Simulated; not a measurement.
The magnesium ion Mg10+, configuration 1s1 2s1 (not the ground configuration). All-electron calculation, scalar-relativistic Kohn-Sham, BLYP, spin-polarised, spherical densities, finite nucleus; open shells are filled with parallel spins first; Fermi nuclear charge, rms radius 3.057 fm. Program: a radial shooting solver on a logarithmic mesh with Libxc functionals.

Normalised radial functions P(r) = r R(r), r in bohr:

```
   r/bohr * 1s up, o 2s up (the largest magnitude, 2.54, reaches the edge; | marks zero, & curves that meet)
 0.008171                             | o    *
   0.0109                             |  o     *
  0.01454                             |   o      *
  0.01939                             |    o        *
  0.02586                             |     o          *
  0.03449                             |      o            *
    0.046                             |      o               *
  0.06135                             |       o                 *
  0.08183                             |       o                  *
   0.1083                             |     o                   *
   0.1444                             |  o                  *
   0.1926                          o  |                *
   0.2569                    o        |         *
   0.3426               o             |    *
    0.457             o               | *
   0.6095                o            *
   0.8129                     o       *
    1.084                          o  *
    1.446                            o*
```

1s up: eigenvalue -1824.6 eV, 0 radial nodes, <r> = 0.125 bohr, 90 % of the charge inside 0.223 bohr. 2s up: eigenvalue -413.59 eV, 1 radial node at r = 0.168 bohr, <r> = 0.522 bohr, 90 % of the charge inside 0.795 bohr.

The calculation behind this took 0.05 s of wall time on one thread (processor not recorded).
